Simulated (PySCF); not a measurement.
# Telling isomers of C5H7F3O apart by NMR

- NMR shieldings at PBE0/pcSseg-1/GIAO
- GFN2-xTB geometry
- code: PySCF 2.14
- relativity neglected, rapidly exchanging positions averaged, isolated molecule, a single conformation

Chemical shifts δ = σref − σ; 1H (31.72 ppm) and 13C (186.93 ppm) against TMS, all at this level. Splittings of carbon signals by F and P are missing where no couplings were computed. Where no couplings were computed, multiplicities follow the n + 1 count of equivalent neighbours, and m marks all less simple cases (inequivalent or close neighbours, rings, F or P nearby). Shifts are as computed. Against solution values, carbons near 30 ppm lie about +3 ppm off and those near 130 ppm about +5 ppm. Of 1211 compounds with measured shifts, 218 miss one by over three times the rms of a fit or turn the order of signals round; such compounds aren't used in these exercises. OH and NH positions are gas-phase values without hydrogen bonding to other molecules.

(1) Tabulate the signals of `C=C(CO)C(F)(F)CF`, `C=CO[C@@H](C)C(F)(F)F` and their relative energies.

(2) What is the quickest way to tell C=C(CO)C(F)(F)CF from C=CO[C@@H](C)C(F)(F)F?

Results:

(1) 
```json
{"SMILES": "C=C(CO)C(F)(F)CF", "carbon types": "2×C 3×CH2", "δC": "151.1, 129.1, 126.9, 89.2, 67.8", "δH": "6.07 (m, 1H), 5.88 (m, 1H), 5.07 (m, 2H), 4.69 (s, 2H), 0.59 (br s, 1H)", "E rel. (kcal/mol)": "12.4"}
{"SMILES": "C=CO[C@@H](C)C(F)(F)F", "carbon types": "1×C 2×CH 1×CH2 1×CH3", "δC": "158.1, 134.7, 90.8, 72.1, 17.1", "δH": "6.64 (m, 1H), 4.43 (m, 1H), 4.43 (m, 1H), 4.42 (m, 1H), 1.54 (d, 3H)", "E rel. (kcal/mol)": "0.0"}
```

Energies are electronic energies at PBE0/pcSseg-1 on these geometries, without zero-point or thermal terms, each for the one conformer computed, which needn't be the lowest.

(2) Both give the same number of carbon signals, but DEPT or the intensities differ. The first has a terminal =CH2 carbon at 129.1 ppm, the second an alkene carbon bearing oxygen (CH) at 158.1 ppm. Their most deshielded carbons lie at 151.1 and 158.1 ppm. In the proton spectra the most deshielded non-exchanging signals are 6.07 (m, 1H) and 6.64 (m, 1H).

Run times: of two timed runs behind this (PBE0/pcSseg-1 NMR shielding; inputs of 16 atoms), the shorter needed 37 s of wall time and the longer 48 s, on one thread (processor not recorded).
